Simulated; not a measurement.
## Nudged elastic band run: ClH4NO2Si

The input (input.yaml):

```yaml
crystal:
  periodic: [false, false, false]
  atoms:
    - { symbol: Si, position_ang: [0.021282, -0.033331, 0.28121] }
    - { symbol: Cl, position_ang: [1.697948, -0.544688, 1.397257] }
    - { symbol: "N", position_ang: [0.62699, 0.358114, -1.260249] }
    - { symbol: H, position_ang: [1.611279, 0.575089, -1.372811] }
    - { symbol: O, position_ang: [-0.800656, 1.224909, 0.955018] }
    - { symbol: O, position_ang: [-1.050456, -1.291992, 0.308349] }
    - { symbol: H, position_ang: [0.049797, 0.86522, -1.924552] }
    - { symbol: H, position_ang: [-1.430186, 0.981661, 1.645315] }
    - { symbol: H, position_ang: [-0.725896, -2.135083, -0.029637] }
basis:
  gaussian: { orbitals: def2-SVP }
hamiltonian:
  xc: r2scan
  dispersion: d4
neb:
  order_check: false
  images: 7
  f_tol: 0.05
  max_iterations: 15
  final_atoms:
    - { symbol: Si, position_ang: [-0.05595851, -0.06889842, 0.16172569] }
    - { symbol: Cl, position_ang: [1.34875603, -0.43899636, 1.68174697] }
    - { symbol: "N", position_ang: [0.53478546, 0.56423229, -1.2866255] }
    - { symbol: H, position_ang: [0.95007231, -0.0191234, -2.00244264] }
    - { symbol: O, position_ang: [-1.07850501, 1.06089107, 0.79249425] }
    - { symbol: O, position_ang: [-0.69937582, -1.54570266, -0.19192566] }
    - { symbol: H, position_ang: [0.72383676, 1.55142286, -1.40857662] }
    - { symbol: H, position_ang: [-1.10575865, 1.1097744, 1.75500948] }
    - { symbol: H, position_ang: [-0.61775057, -2.21370077, 0.49849403] }
  initial_path:
    images:
      - { positions_ang: [[0.021282, -0.033331, 0.28121], [1.697948, -0.544688, 1.397257], [0.62699, 0.358114, -1.260249], [1.611279, 0.575089, -1.372811], [-0.800656, 1.224909, 0.955018], [-1.050456, -1.291992, 0.308349], [0.049797, 0.86522, -1.924552], [-1.430186, 0.981661, 1.645315], [-0.725896, -2.135083, -0.029637]] }
      - { positions_ang: [[-0.06655579, -0.00625906, 0.23049197], [1.7737299, -0.47554491, 1.26856089], [0.58810382, 0.33778695, -1.28988075], [1.62459651, 0.46269149, -1.22911486], [-0.85855241, 1.21706556, 0.96284913], [-1.04636195, -1.30381793, 0.33082022], [0.13529211, 0.92087325, -1.93558786], [-1.42827524, 0.97993266, 1.69233525], [-0.72187494, -2.132829, -0.03057399]] }
      - { positions_ang: [[-0.15439359, 0.02081287, 0.17977395], [1.8495118, -0.40640181, 1.13986478], [0.54921764, 0.3174599, -1.3195125], [1.63791401, 0.35029398, -1.08541873], [-0.91644882, 1.20922211, 0.97068025], [-1.04226789, -1.31564386, 0.35329145], [0.22078722, 0.97652651, -1.94662372], [-1.42636448, 0.97820431, 1.7393555], [-0.71785389, -2.130575, -0.03151098]] }
      - { positions_ang: [[-0.24223138, 0.04788481, 0.12905592], [1.9252937, -0.33725872, 1.01116867], [0.51033146, 0.29713285, -1.34914425], [1.65123152, 0.23789647, -0.94172259], [-0.97434523, 1.20137867, 0.97851138], [-1.03817384, -1.3274698, 0.37576267], [0.30628232, 1.03217976, -1.95765957], [-1.42445372, 0.97647597, 1.78637574], [-0.71383283, -2.12832101, -0.03244797]] }
      - { positions_ang: [[-0.33006917, 0.07495675, 0.0783379], [2.0010756, -0.26811563, 0.88247256], [0.47144528, 0.27680579, -1.378776], [1.66454903, 0.12549896, -0.79802646], [-1.03224164, 1.19353523, 0.9863425], [-1.03407979, -1.33929573, 0.39823389], [0.39177743, 1.08783301, -1.96869543], [-1.42254296, 0.97474762, 1.83339599], [-0.70981178, -2.12606701, -0.03338496]] }
      - { positions_ang: [[-0.26154151, 0.03899296, 0.09918485], [1.8379957, -0.31083581, 1.08229116], [0.48728032, 0.34866242, -1.35573837], [1.48592985, 0.08934337, -1.0991305], [-1.04380748, 1.16037419, 0.93788044], [-0.9504038, -1.39089746, 0.250694], [0.47479226, 1.20373047, -1.82866573], [-1.34334688, 1.00850431, 1.81379936], [-0.68679648, -2.14797545, 0.09958479]] }
      - { positions_ang: [[-0.19301384, 0.00302917, 0.1200318], [1.67491581, -0.353556, 1.28210976], [0.50311537, 0.42051904, -1.33270075], [1.30731067, 0.05318778, -1.40023455], [-1.05537332, 1.12721315, 0.88941838], [-0.86672781, -1.44249919, 0.10315412], [0.55780709, 1.31962794, -1.68863602], [-1.2641508, 1.04226101, 1.79420273], [-0.66378117, -2.16988389, 0.23255454]] }
      - { positions_ang: [[-0.12448617, -0.03293462, 0.14087874], [1.51183592, -0.39627618, 1.48192837], [0.51895041, 0.49237566, -1.30966312], [1.12869149, 0.01703219, -1.70133859], [-1.06693916, 1.09405211, 0.84095631], [-0.78305181, -1.49410093, -0.04438577], [0.64082193, 1.4355254, -1.54860632], [-1.18495473, 1.0760177, 1.77460611], [-0.64076587, -2.19179233, 0.36552428]] }
      - { positions_ang: [[-0.05595851, -0.06889842, 0.16172569], [1.34875603, -0.43899636, 1.68174697], [0.53478546, 0.56423229, -1.2866255], [0.95007231, -0.0191234, -2.00244264], [-1.07850501, 1.06089107, 0.79249425], [-0.69937582, -1.54570266, -0.19192566], [0.72383676, 1.55142286, -1.40857662], [-1.10575865, 1.1097744, 1.75500948], [-0.61775057, -2.21370077, 0.49849403]] }
```

Launched with:

```bash
$ dft run input.yaml --threads 2 --pin off --max-ram 3072MiB --backend cpu --events-out ev --progress --plain --runs-dir out
```

Output, in part (warnings, iteration lines, the closing report on the highest movable image, with atoms numbered from 0):

```
NEB end point (image 0): max|allowed force component| = 1.637e-2 eV/Å (the criterion of neb.relax_end_points is 1.000e-2)
NEB end point (image 8): max|allowed force component| = 5.866e-3 eV/Å (the criterion of neb.relax_end_points is 1.000e-2)
NEB iter   1: max|band force component| = 2.040e1 eV/Å  barrier→ = 2.8024 eV  barrier← = 2.8237 eV  Δτ_max = 0.2000 Å  (256 SCF iters)
NEB iter   2: max|band force component| = 2.737e0 eV/Å  barrier→ = 1.4817 eV  barrier← = 1.5029 eV  Δτ_max = 0.2000 Å  (228 SCF iters)
NEB iter   3: max|band force component| = 6.246e0 eV/Å  barrier→ = 0.8398 eV  barrier← = 0.8611 eV  Δτ_max = 0.0995 Å  (214 SCF iters)
NEB iter   4: max|band force component| = 1.582e0 eV/Å  barrier→ = 0.5584 eV  barrier← = 0.5796 eV  Δτ_max = 0.1965 Å  (206 SCF iters)
NEB iter   5: max|band force component| = 1.473e0 eV/Å  barrier→ = 0.3788 eV  barrier← = 0.4001 eV  Δτ_max = 0.1959 Å  (207 SCF iters)
NEB iter   6: max|band force component| = 1.522e0 eV/Å  barrier→ = 0.1612 eV  barrier← = 0.1824 eV  Δτ_max = 0.1991 Å  (209 SCF iters)
NEB iter   7: max|band force component| = 5.127e-1 eV/Å  barrier→ = 0.0863 eV  barrier← = 0.1076 eV  Δτ_max = 0.1983 Å  (212 SCF iters)
NEB iter   8: max|band force component| = 4.740e-1 eV/Å  barrier→ = 0.0696 eV  barrier← = 0.0909 eV  CI = image 5  Δτ_max = 0.0981 Å  (212 SCF iters)
NEB iter   9: max|band force component| = 4.422e-1 eV/Å  barrier→ = 0.0526 eV  barrier← = 0.0738 eV  CI = image 4  Δτ_max = 0.0669 Å  (205 SCF iters)
NEB iter  10: max|band force component| = 1.367e-1 eV/Å  barrier→ = 0.0375 eV  barrier← = 0.0588 eV  CI = image 4  Δτ_max = 0.0694 Å  (203 SCF iters)
NEB iter  11: max|band force component| = 1.970e-1 eV/Å  barrier→ = 0.0353 eV  barrier← = 0.0565 eV  CI = image 4  Δτ_max = 0.0348 Å  (206 SCF iters)
NEB iter  12: max|band force component| = 1.433e-1 eV/Å  barrier→ = 0.0332 eV  barrier← = 0.0545 eV  CI = image 4  Δτ_max = 0.0350 Å  (207 SCF iters)
NEB iter  13: max|band force component| = 6.179e-2 eV/Å  barrier→ = 0.0324 eV  barrier← = 0.0537 eV  CI = image 4  Δτ_max = 0.0223 Å  (207 SCF iters)
NEB iter  14: max|band force component| = 2.901e-2 eV/Å  barrier→ = 0.0321 eV  barrier← = 0.0534 eV  CI = image 4  Δτ_max = 0.0000 Å  (409 SCF iters)
Total energy: -26039.46286422 eV, -956.9326100782 hartree
Atom 0 at     0.009844    -0.053381     0.206409 Å, force     0.019476    -0.027971    -0.003015 eV/Å
Atom 1 at     1.657844    -0.637161     1.351028 Å, force    -0.003695     0.004456     0.006289 eV/Å
Atom 2 at     0.548474     0.494242    -1.306008 Å, force     0.011220     0.017995    -0.009697 eV/Å
Atom 3 at     1.419921     0.184652    -1.719394 Å, force    -0.011832    -0.007154     0.008002 eV/Å
Atom 4 at    -0.824255     1.207098     0.859564 Å, force     0.003926     0.020556    -0.002154 eV/Å
Atom 5 at    -0.979252    -1.379877     0.207809 Å, force    -0.020126     0.007053    -0.001519 eV/Å
Atom 6 at     0.281464     1.422594    -1.614906 Å, force    -0.008184    -0.001971     0.002027 eV/Å
Atom 7 at    -1.518711     0.963538     1.482837 Å, force     0.000189    -0.017019    -0.002144 eV/Å
Atom 8 at    -0.595227    -2.201807     0.532559 Å, force     0.009026     0.004054     0.002211 eV/Å
Dipole moment:    -0.058665    -0.081131    -0.106668 e Å
```

The run converged. A vibrational analysis at the climbing image gives one clearly imaginary mode, 127i cm⁻¹: a first-order saddle point.

Final band:

```tsv
image	path coordinate (Å)	energy (kJ/mol)
0	0.00	0.0
1	0.29	0.6
2	0.57	1.6
3	0.86	2.6
4	1.14	3.1
5	1.47	2.6
6	1.80	1.7
7	2.12	-0.5
8	2.45	-2.1
```

Time of the run: 15 min on 2 threads of AMD EPYC 7571, with other jobs on the host, peak memory 0.19 GiB.
